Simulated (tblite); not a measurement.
Compound: C6H5BrN (doublet state).
Atom-mapped SMILES: `[NH:1][c:2]1[cH:3][cH:4][cH:5][cH:6][c:7]1[Br:8]` (hydrogens: H9 on N1; H10 on C3; H11 on C4; H12 on C5; H13 on C6)
Bond orders are those of one Lewis drawing.

Computed with GFN2-xTB (tblite), gas phase: L-BFGS steps from a force-field or distance-geometry start until the largest atomic force falls under 0.01 eV/Å.

The end geometry, which sets the zero of energy:
```
atom  x, y, z in Å
N1      2.3021   -0.6524   -0.5175
C2      1.0801   -0.3186   -0.2511
C3      0.0336   -1.2061   -0.6725
C4     -1.2828   -0.9343   -0.4334
C5     -1.6576    0.2327    0.2397
C6     -0.6907    1.1309    0.6725
C7      0.6394    0.8724    0.4389
Br8     1.9471    2.1102    1.0351
H9      3.0028    0.0130   -0.1957
H10     0.3494   -2.0983   -1.1881
H11    -2.0465   -1.6222   -0.7640
H12    -2.6994    0.4415    0.4260
H13    -0.9819    2.0318    1.1925
```

Task: These geometries come from the run, each turned onto the end geometry. Order them by energy, lowest first.
A.
```
atom  x, y, z in Å
N1      2.3070   -0.6433   -0.5125
C2      1.0804   -0.3215   -0.2555
C3      0.0339   -1.2125   -0.6768
C4     -1.2821   -0.9368   -0.4366
C5     -1.6548    0.2318    0.2378
C6     -0.6890    1.1312    0.6711
C7      0.6384    0.8690    0.4351
Br8     1.9456    2.1020    1.0311
H9      2.9923    0.0348   -0.1818
H10     0.3389   -2.1112   -1.1911
H11    -2.0515   -1.6228   -0.7641
H12    -2.6940    0.4460    0.4298
H13    -0.9695    2.0338    1.1957
```
B.
```
atom  x, y, z in Å
N1      2.3551   -0.6739   -0.5315
C2      1.0645   -0.3264   -0.2664
C3      0.0602   -1.2047   -0.6666
C4     -1.3001   -0.9200   -0.4364
C5     -1.6667    0.2338    0.2479
C6     -0.6822    1.1202    0.6616
C7      0.6758    0.8444    0.4149
Br8     1.9563    2.1214    1.0434
H9      2.9460    0.0746   -0.1549
H10     0.3217   -2.1156   -1.1896
H11    -2.0561   -1.6317   -0.7678
H12    -2.7145    0.4482    0.4318
H13    -0.9644    2.0302    1.1958
```
C.
```
atom  x, y, z in Å
N1      2.3258   -0.6586   -0.5217
C2      1.1074   -0.3365   -0.2725
C3      0.0245   -1.2114   -0.6705
C4     -1.2827   -0.9293   -0.4398
C5     -1.6661    0.2343    0.2458
C6     -0.6701    1.1220    0.6629
C7      0.6539    0.8596    0.4244
Br8     1.9544    2.1178    1.0413
H9      2.9503    0.0696   -0.1579
H10     0.3238   -2.1129   -1.1881
H11    -2.0525   -1.6279   -0.7664
H12    -2.7112    0.4482    0.4320
H13    -0.9618    2.0256    1.1929
```
D.
```
atom  x, y, z in Å
N1      2.3279   -0.6536   -0.5193
C2      1.0965   -0.3360   -0.2701
C3      0.0310   -1.2127   -0.6731
C4     -1.2891   -0.9300   -0.4380
C5     -1.6615    0.2347    0.2443
C6     -0.6760    1.1227    0.6644
C7      0.6554    0.8599    0.4242
Br8     1.9530    2.1159    1.0403
H9      2.9534    0.0654   -0.1606
H10     0.3237   -2.1120   -1.1875
H11    -2.0498   -1.6255   -0.7655
H12    -2.7086    0.4481    0.4319
H13    -0.9603    2.0235    1.1915
```
E.
```
atom  x, y, z in Å
N1      2.3110   -0.6402   -0.5116
C2      1.0792   -0.3298   -0.2599
C3      0.0305   -1.2128   -0.6789
C4     -1.2857   -0.9333   -0.4334
C5     -1.6550    0.2340    0.2378
C6     -0.6809    1.1224    0.6668
C7      0.6460    0.8632    0.4266
Br8     1.9468    2.1064    1.0346
H9      2.9750    0.0548   -0.1686
H10     0.3270   -2.1129   -1.1885
H11    -2.0462   -1.6205   -0.7638
H12    -2.6943    0.4474    0.4313
H13    -0.9578    2.0219    1.1899
```

Result: A (0.003 eV), E (0.008 eV), D (0.027 eV), C (0.048 eV), B (0.224 eV).

In the order of the answer:

| step | E above end (eV) | largest force (eV/Å) | rms force component (eV/Å) | rms distance from end (Å) | rms bond change (Å) | bond most changed (Å) |
| --- | --- | --- | --- | --- | --- | --- |
| 8 | 0.003 | 0.08 | 0.031 | 0.011 | 0.002 | C7–Br8 -0.004 |
| 4 | 0.008 | 0.15 | 0.058 | 0.021 | 0.002 | C6–H13 -0.003 |
| 2 | 0.027 | 0.37 | 0.121 | 0.029 | 0.005 | C7–Br8 +0.011 |
| 1 | 0.048 | 1.13 | 0.299 | 0.031 | 0.009 | C7–Br8 +0.015 |
| 0 | 0.224 | 3.11 | 0.869 | 0.038 | 0.030 | N1–C2 +0.068 |

The cost below is that of the whole relaxation. The run took 0.1 s on one thread of an Arm Neoverse V2, no GPU (shared host).
